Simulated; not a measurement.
Charge is removed step by step from the 6d (averaged over the sub-levels emptied) level of neutral oganesson, starting from [Rn] 5f14 6d10 7s2 7p6. All-electron calculation, Dirac Kohn-Sham, PBEsol, spin-unpolarised, spherical densities, point nucleus. Program: a radial shooting solver on a logarithmic mesh with Libxc functionals.

| removed (e) | E - E(0) (eV) | eigenvalue (eV) | E minus straight line (eV) |
|---|---|---|---|
| 0 | 0.000 | -34.818 | 0.000 |
| 0.25 | 9.062 | -37.699 | -1.124 |
| 0.5 | 18.858 | -40.684 | -1.514 |
| 0.75 | 29.412 | -43.761 | -1.147 |
| 1 | 40.745 | -46.919 | 0.000 |

Removing the whole electron costs 40.745 eV by Delta-SCF, against 34.818 eV from minus the eigenvalue at the starting occupation. Slater's transition state (half an electron removed) gives 40.684 eV. Integrating minus the eigenvalue over the occupation (Janak's theorem) gives 40.745 eV. The mean slope of the eigenvalue, de/dn, is 12.1 eV per electron.

Timing: 5 timed runs behind this took 0.3 to 0.32 s of wall time each (median 0.32 s), on one thread (processor not recorded).
